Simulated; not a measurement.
Calculated with an electronic-structure code (gas phase, PBE0-D4/def2-TZVP geometries, no zero-point term in ΔE). CCSD(T)/CBS adds triple-zeta CCSD(T) − MP2 to the extrapolated MP2 energy (def2 sets, frozen cores). This one scheme is used for every species. DFT in def2-TZVPP. B3LYP here is the variant with VWN-RPA as its local correlation; programs differ in this. For Ga outer-core shells are correlated without core-valence functions, which leaves a few kJ/mol of doubt a bond. Scalar relativity is left out up to krypton. Each species was taken in one conformer, which may not be the lowest.

`CC(C)(C)[CH2][Ga]([F])[F]` + `N#C[SiH3]` → `N#[C][Ga]([F])[F]` + `CC(C)(C)C[SiH3]`  (redistribution)

```json
{"level": "PBE0-D4", "ΔE (kJ/mol)": "36.7"}
{"level": "B3LYP-D4", "ΔE (kJ/mol)": "41.2"}
{"level": "CAM-B3LYP-D4", "ΔE (kJ/mol)": "39.4"}
{"level": "r2SCAN0", "ΔE (kJ/mol)": "36.5"}
{"level": "LC-ωPBE", "ΔE (kJ/mol)": "33.6"}
{"level": "CCSD/def2-TZVPP", "ΔE (kJ/mol)": "30.6"}
{"level": "CCSD(T)/def2-TZVPP", "ΔE (kJ/mol)": "31.2"}
{"level": "SCS-MP2/def2-QZVPP", "ΔE (kJ/mol)": "35.9"}
```

Task: What does CCSD(T)/CBS give? (Best estimate.)

Result: Computed: +41.3 kJ/mol. The listed levels differ from it by -4.6, -0.1, -1.9, -4.8, -7.7, -10.7, -10.1, -5.4 kJ/mol.

Largest T1 diagnostic among the species: 0.015.

In def2-TZVPP, CCSD(T) changes the Hartree–Fock value by +4.6 kJ/mol (the triples alone add +0.6 kJ/mol) and MP2 changes it by +6.6 kJ/mol. From BLYP to BHLYP (50 % exact exchange), in def2-TZVPP and without D4, ΔE moves by −7.9 kJ/mol. At CCSD(T), def2-SVP lies −14.2 kJ/mol from the extrapolated value and def2-TZVPP −10.1 kJ/mol.

CCSD(T)/CBS has its own doubt, a few kJ/mol and more with outer-core shells, so smaller differences from it don't rank the levels.

Wall-clock times of runs on species here (5 to 20 atoms): PBE0-D4/def2-TZVPP single point (4 runs), 0.65 to 4.9 s each on 2 to 4 threads, plus one NVIDIA H100 GPU for 2 of the runs; CCSD(T)/def2-QZVPP single point (2 runs), 6 to 58 s each on 2 to 4 threads, plus one NVIDIA H100 GPU for one of the runs. They ran on AMD EPYC 7R13 or Arm Neoverse V2. The hosts and some GPUs were shared, so the times are rough. The program was a development build.
